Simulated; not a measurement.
Starting geometry of a relaxation: Ge2H4O2, drawn as [OH][Ge@H]1[O][GeH2]1.

```xyz
8

O      1.8746    -0.5934     0.8247
O     -0.2258    -0.1165    -1.1406
Ge    -1.5534    -0.2307     0.0495
Ge     0.6891     0.6009     0.2181
H      2.4648    -0.7725     0.0501
H     -1.7780    -1.7047     0.4734
H     -2.6569     0.8113    -0.2656
H      1.1855     2.0056    -0.2096
```
Charge 0, spin multiplicity 1.

Problem. Does this structure survive relaxation with PBE0/def2-TZVP, restricted, and what comes out?

Solution. After 23 energy evaluations the energy has fallen by 8.54 kcal/mol and the intended bonds are there. The end point (C1): minimum.

Final geometry:
Bond lengths (Å): O1–Ge4 1.768, O1–H5 0.961, O2–Ge3 1.847, O2–Ge4 1.815, Ge3–Ge4 2.319, Ge3–H6 1.537, Ge3–H7 1.537, Ge4–H8 1.530; angles (°): Ge4–O1–H5 112.5, Ge3–O2–Ge4 78.6, O2–Ge3–Ge4 50.1, O2–Ge3–H6 111.8, O2–Ge3–H7 112.5, Ge4–Ge3–H6 123.0, Ge4–Ge3–H7 125.0, H6–Ge3–H7 112.0, O1–Ge4–O2 113.4, O1–Ge4–Ge3 125.1, O1–Ge4–H8 104.8, O2–Ge4–Ge3 51.3, O2–Ge4–H8 116.3, Ge3–Ge4–H8 129.8.

Another start of this set ends 29.2 kcal/mol lower at this level (bonds 3 Ge–H, 3 Ge–O, 1 H–O; Cs). On the way the run lingered on a plateau 2.16 kcal/mol above its end. Bonds are judged by distance (1.2 times the sum of covalent radii, 1.32 for bridging hydrogen, 1.5 where pieces are held stiffly; atoms across a flat four-ring of two O, N, S or halogen bridges, and doubly bridged s-block atoms, are not joined).
